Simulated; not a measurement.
Reaction (ligand exchange at the Si–O bond): `Cl[SiH2]O[SiH](Cl)Cl` + `CC[NH][GeH3]` → `CC[N]([GeH3])[SiH2]Cl` + `O[SiH](Cl)Cl`

Isolated molecules relaxed with PBE0-D4/def2-TZVP; ΔE leaves out vibrations. CCSD(T)/CBS is the MP2 limit (def2-TZVPP, def2-QZVPP) plus CCSD(T) − MP2 in def2-TZVPP, frozen cores. This one scheme is used for every species. Functionals use def2-TZVPP. B3LYP here is the variant with VWN-RPA as its local correlation; programs differ in this. For Ge outer-core shells are correlated without core-valence functions, which leaves a few kJ/mol of doubt a bond. Scalar relativity is left out up to krypton. One conformer a species, not always the lowest.

```json
{"level": "PBE-D4", "ΔE (kcal/mol)": "7.2", "difference from CCSD(T)/CBS": "-1.6"}
{"level": "r2SCAN-D4", "ΔE (kcal/mol)": "9.3", "difference from CCSD(T)/CBS": "0.5"}
{"level": "PBE0-D4", "ΔE (kcal/mol)": "8.1", "difference from CCSD(T)/CBS": "-0.7"}
{"level": "B3LYP-D4", "ΔE (kcal/mol)": "9.5", "difference from CCSD(T)/CBS": "0.7"}
{"level": "ωB97X-V", "ΔE (kcal/mol)": "9.2", "difference from CCSD(T)/CBS": "0.4"}
{"level": "ωB97M-V", "ΔE (kcal/mol)": "8.8", "difference from CCSD(T)/CBS": "0.0"}
{"level": "B2PLYP", "ΔE (kcal/mol)": "10.3", "difference from CCSD(T)/CBS": "1.5"}
{"level": "PBE", "ΔE (kcal/mol)": "8.5", "difference from CCSD(T)/CBS": "-0.3"}
{"level": "r2SCAN", "ΔE (kcal/mol)": "9.6", "difference from CCSD(T)/CBS": "0.8"}
{"level": "PBE0", "ΔE (kcal/mol)": "9.2", "difference from CCSD(T)/CBS": "0.4"}
{"level": "B3LYP", "ΔE (kcal/mol)": "11.5", "difference from CCSD(T)/CBS": "2.7"}
{"level": "HF/def2-TZVPP", "ΔE (kcal/mol)": "14.7", "difference from CCSD(T)/CBS": "5.9"}
{"level": "MP2/def2-TZVPP", "ΔE (kcal/mol)": "7.9", "difference from CCSD(T)/CBS": "-0.9"}
{"level": "SCS-MP2/def2-TZVPP", "ΔE (kcal/mol)": "9.3", "difference from CCSD(T)/CBS": "0.5"}
{"level": "CCSD/def2-TZVPP", "ΔE (kcal/mol)": "9.6", "difference from CCSD(T)/CBS": "0.8"}
{"level": "CCSD(T)/def2-TZVPP", "ΔE (kcal/mol)": "8.6", "difference from CCSD(T)/CBS": "-0.2"}
{"level": "HF/def2-QZVPP", "ΔE (kcal/mol)": "15.2", "difference from CCSD(T)/CBS": "6.4"}
{"level": "MP2/def2-QZVPP", "ΔE (kcal/mol)": "8.2", "difference from CCSD(T)/CBS": "-0.6"}
{"level": "SCS-MP2/def2-QZVPP", "ΔE (kcal/mol)": "9.5", "difference from CCSD(T)/CBS": "0.7"}
{"level": "HF/CBS(def2)", "ΔE (kcal/mol)": "15.2", "difference from CCSD(T)/CBS": "6.4"}
{"level": "MP2/CBS(def2)", "ΔE (kcal/mol)": "8.1", "difference from CCSD(T)/CBS": "-0.7"}
{"level": "CCSD/CBS(def2)", "ΔE (kcal/mol)": "9.8", "difference from CCSD(T)/CBS": "1.0"}
{"level": "CCSD(T)/CBS", "ΔE (kcal/mol)": "8.8", "difference from CCSD(T)/CBS": "0"}
```

Largest T1 diagnostic among the species: 0.011.

In def2-TZVPP, CCSD(T) changes the Hartree–Fock value by −6.1 kcal/mol (the triples alone add −1.0 kcal/mol) and MP2 changes it by −6.8 kcal/mol. The D4 term adds −2.0 kcal/mol with B3LYP and −1.1 kcal/mol with PBE0; it sums over pairs of atoms, weighted by their polarisabilities, and B3LYP, whose exchange is more repulsive, gets the larger term.

CCSD(T)/CBS has its own doubt, a few kJ/mol and more with outer-core shells, so smaller differences from it don't rank the levels.

Wall times of runs on species here (6 to 16 atoms): PBE-D4/def2-TZVPP single point (4 runs), 1.8 to 5.5 s each on 2 to 3 threads, plus one NVIDIA H100 GPU for 2 of the runs; MP2/def2-QZVPP single point (3 runs), 3.7 to 6.5 s each on one NVIDIA H100 GPU, with 2 to 3 threads; r2SCAN-D4/def2-TZVPP single point (4 runs), 2.1 to 9.5 s each on 2 to 3 threads, plus one NVIDIA H100 GPU for 2 of the runs; wB97M-V/def2-TZVPP single point (4 runs), 3.1 to 16 s each on 2 to 3 threads, plus one NVIDIA H100 GPU for 2 of the runs; PBE0-D4/def2-TZVP relaxation (4 runs), 21 to 54 s each on 2 to 3 threads, plus one NVIDIA H100 GPU for 3 of the runs; CCSD(T)/def2-QZVPP single point, 1.9 min on one NVIDIA H100 GPU, with 2 threads. The processor was AMD EPYC 7R13 (where recorded). Some hosts and some GPUs were shared with other jobs. The program was a development build.
